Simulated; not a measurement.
The same redistribution along the group B, Ga, In.

Calculated with an electronic-structure code (gas phase, PBE0-D4/def2-TZVP geometries, no zero-point term in ΔE). CBS: MP2 limit from def2 TZ/QZ plus the TZ coupled-cluster correction, frozen cores. This one scheme is used for every species. DFT in def2-TZVPP. def2 core potentials past Kr. For Ga, In outer-core shells are correlated without core-valence functions, which leaves a few kJ/mol of doubt a bond. Scalar relativity is left out up to krypton. One conformer a species, not always the lowest.

```csv
reaction,CCSD/CBS(def2) (kJ/mol),HF/CBS(def2) (kJ/mol),MP2/CBS(def2) (kJ/mol),PBE-D4 (kJ/mol)
`OBF` + `CC(C)[Si]N` → `NBO` + `CC(C)[Si]F`,-17,-20,-14,-13
`[OH][GaH][F]` + `CC(C)[Si]N` → `[NH2][GaH][OH]` + `CC(C)[Si]F`,-11,-7,-6,4
`[OH][InH][F]` + `CC(C)[Si]N` → `[NH2][InH][OH]` + `CC(C)[Si]F`,-5,-3,-2,9
```

Give the CCSD(T)/CBS values in the same order. (An estimate is asked.)

Computed: -15, -8, -2 kJ/mol.

Largest T1 diagnostic: 0.017, for `[OH][InH][F]`.

Wall times of runs on species here: PBE0-D4/def2-TZVP vibrational analysis (7 runs), 33 s to 3.3 min each. They ran on 2 to 4 threads of AMD EPYC 7R13 or Arm Neoverse V2 (where recorded). Some shared hosts; development build.
